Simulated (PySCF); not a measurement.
# A survey of 15N NMR shifts

Theory: GFN2-xTB geometry, shieldings: GIAO PBE0/pcSseg-1, in PySCF 2.14 (no solvent model, one computed conformer, averaged over atoms made equivalent by symmetry, fast rotation or ring inversion, relativity neglected).

Shieldings were converted by a linear fit to measured shifts: 15N (scatter 6.3 ppm rms vs CH3NO2, solution or neat liquid). A few per cent of atoms miss by over 2 rms, more outside the fitted compound classes.

Problem. Give the 15N shifts of `Nc1cccc(O)c1`, `[SiH3]N[Si@@H]1[SiH2]CN1[SiH3]`, `COCC#N`, `C[Si@@]1(N)[SiH2][SiH2][Si@H]1N`, `Cc1cccc[n+]1[O-]`, `C[Si@@H]1N[SiH2][SiH2]N1[SiH3]`, `FC(F)(F)c1nnco1`.

Solution. 
```
                                                 compound                                           environment  δ (ppm)
                                             Nc1cccc(O)c1                                 aniline-type nitrogen   -323.5
    [SiH3:1][NH:2][Si@@H:3]1[SiH2:4][CH2:5][N:6]1[SiH3:7]  N6: nitrogen bonded to C, 2 Si, in a 4-membered ring   -346.9
    [SiH3:1][NH:2][Si@@H:3]1[SiH2:4][CH2:5][N:6]1[SiH3:7]                        N2: nitrogen bonded to 2 Si, H   -364.6
                                                   COCC#N                                      nitrile nitrogen   -106.4
[CH3:1][Si@@:2]1([NH2:3])[SiH2:4][SiH2:5][Si@H:6]1[NH2:7]                        N3: nitrogen bonded to Si, 2 H   -378.9
[CH3:1][Si@@:2]1([NH2:3])[SiH2:4][SiH2:5][Si@H:6]1[NH2:7]                        N7: nitrogen bonded to Si, 2 H   -390.8
                                         Cc1cccc[n+]1[O-]                                cationic ring nitrogen    -86.6
    [CH3:1][Si@@H:2]1[NH:3][SiH2:4][SiH2:5][N:6]1[SiH3:7]  N3: nitrogen bonded to 2 Si, H, in a 5-membered ring   -376.3
    [CH3:1][Si@@H:2]1[NH:3][SiH2:4][SiH2:5][N:6]1[SiH3:7]     N6: nitrogen bonded to 3 Si, in a 5-membered ring   -392.6
     [F:1][C:2]([F:3])([F:4])[c:5]1[n:6][n:7][cH:8][o:9]1                N6: pyridine-type nitrogen of an azole    -58.5
     [F:1][C:2]([F:3])([F:4])[c:5]1[n:6][n:7][cH:8][o:9]1                N7: pyridine-type nitrogen of an azole    -67.2
```

Run times: 7 timed runs behind this (PBE0/pcSseg-1 NMR shielding; inputs of 10 to 19 atoms) took 9.9 to 73 s of wall time each (median 49 s), on one thread of Intel Xeon at 2.7 GHz (where recorded). Some hosts were shared, so the times are rough.
